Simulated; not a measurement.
System: H₂N (cation, charge +1), singlet (an excited state: the ground state is a triplet): map of symmetric stretch and bend. Scanned: N-H bond length and H-N-H angle.

Calculation: restricted CAM-B3LYP/cc-pVDZ run with an electronic-structure code.

Energy in eV above the lowest grid point; x is the N-H bond length (Å), y the H-N-H angle (°).

```
|97445679999|
|97444579999|
|96334578999|
|85333467899|
|74212346799|
|74111245699|
|63000134589|
|63000124589|
|73000123589|
|74100124589|
|96322245699|
|99543456799|
```
Scale: ten equal steps from 0.0 (start of '0') to 2.3 (end of '9'), in the order '0123456789'; the grid is unevenly spaced, with x = 0.89, 0.93, 1.01, 1.06, 1.11, 1.16, 1.22, 1.26, 1.30, 1.38, 1.42 (left to right) and y = 70.0, 78.21, 91.05, 99.73, 110.26, 118.05, 132.29, 138.32, 151.08, 159.24, 169.15, 180 (bottom to top).

Values above 2.3 eV are also shown as the top step.

Problem. Where are the minima of this surface on the grid?

Solution. Points that lie below all their neighbours on the grid: x = 1.06, y = 110.26 (0.000 eV).
